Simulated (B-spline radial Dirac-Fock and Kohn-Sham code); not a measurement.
Electron momentum distribution of Cm³⁺: Compton profiles

System: the Cm³⁺ ion, [Rn] 5f6 6d1 (not the ground configuration).

Input of the calculation (task.json; shells as n, l, electrons):

```json
{"items": [{
  "Z": 96,
  "q": 3,
  "cfg": [[1, 0, 2], [2, 0, 2], [2, 1, 6], [3, 0, 2], [3, 1, 6], [3, 2, 10], [4, 0, 2], [4, 1, 6], [4, 2, 10], [4, 3, 14], [5, 0, 2], [5, 1, 6], [5, 2, 10], [5, 3, 6], [6, 0, 2], [6, 1, 6], [6, 2, 1]],
  "A": 247,
  "rrms": 5.8153,
  "do": ["scatter"],
  "s": [0.0, 0.03, 0.04, 0.05, 0.07, 0.08, 0.1, 0.13, 0.16, 0.2, 0.25, 0.31, 0.38, 0.48, 0.6, 0.75, 0.93, 1.16, 1.45, 1.81, 2.27, 2.83, 3.53],
  "pz": [0, 0.1, 0.2, 0.3, 0.4, 0.5, 0.6, 0.8, 1.0, 1.2, 1.4, 1.6, 1.8, 2.0, 2.5, 3.0, 4.0, 5.0, 7.0, 10.0, 15.0, 20.0, 30.0, 40.0, 60.0, 100.0],
  "hv_scatter": [8047.8, 20000, 30000, 50000, 100000, 200000, 500000, 1000000]
}]}
```

Command: `python xray_run.py task.json out`

These are calculated numbers from a B-spline atomic structure program; the model is the impulse approximation on Dirac-Fock orbitals of the configuration average with a finite nucleus. pz is in atomic units of momentum; subshell profiles are per electron, for a selection of subshells; open shells are spread over both j values by their weights.

```csv
pz,J total,J 2p3/2,J 4f7/2,J 5f5/2,J 6d5/2
0,9.765,0.0145,0.0442,0.151,0.408
0.2,9.706,0.0145,0.0442,0.151,0.408
0.3,9.626,0.0145,0.0442,0.151,0.408
0.4,9.506,0.0145,0.0442,0.151,0.405
0.5,9.340,0.0145,0.0442,0.151,0.397
0.6,9.126,0.0145,0.0442,0.151,0.383
0.8,8.572,0.0145,0.0442,0.151,0.330
1,7.918,0.0145,0.0442,0.150,0.252
1.2,7.269,0.0145,0.0442,0.148,0.173
1.4,6.700,0.0145,0.0442,0.145,0.108
1.6,6.236,0.0145,0.0442,0.140,0.0625
1.8,5.863,0.0145,0.0442,0.133,0.0348
2,5.553,0.0145,0.0442,0.124,0.0196
2.5,4.883,0.0145,0.0441,0.0998,0.00824
3,4.237,0.0145,0.0441,0.0747,0.00764
4,3.133,0.0145,0.0437,0.0359,0.00549
5,2.471,0.0145,0.0426,0.0150,0.00235
7,1.823,0.0144,0.0372,0.00274,0.000552
10,1.155,0.0142,0.0241,0.00177,0.000421
15,0.5753,0.0133,0.00806,0.000949,6.70e-05
20,0.3311,0.0118,0.00232,0.000312,3.94e-05
30,0.1349,0.00774,0.000201,2.98e-05,2.13e-05
40,0.06552,0.00432,2.27e-05,3.54e-06,6.21e-06
60,0.02173,0.00114,< 1e-6,< 1e-6,< 1e-6
100,0.005284,9.66e-05,< 1e-6,< 1e-6,< 1e-6
```

J(0) = 9.765. The 6p3/2 subshell gives the largest part, 16 %.

Mean momentum ⟨p⟩ by subshell (a.u.): 1s1/2 121, 2s1/2 43.0, 2p1/2 55.5, 2p3/2 43.5, 3s1/2 21.1, 3p1/2 25.1, 3p3/2 21.5, 3d3/2 25.8, 3d5/2 24.8, 4s1/2 11.3, 4p1/2 12.8, 4p3/2 11.3, 4d3/2 12.7, 4d5/2 12.3, 4f5/2 13.5, 4f7/2 13.3, 5s1/2 5.76, 5p1/2 6.22, 5p3/2 5.52, 5d3/2 5.64, 5d5/2 5.44, 5f5/2 4.47, 5f7/2 4.37, 6s1/2 2.49, 6p1/2 2.56, 6p3/2 2.18, 6d3/2 1.78, 6d5/2 1.71.
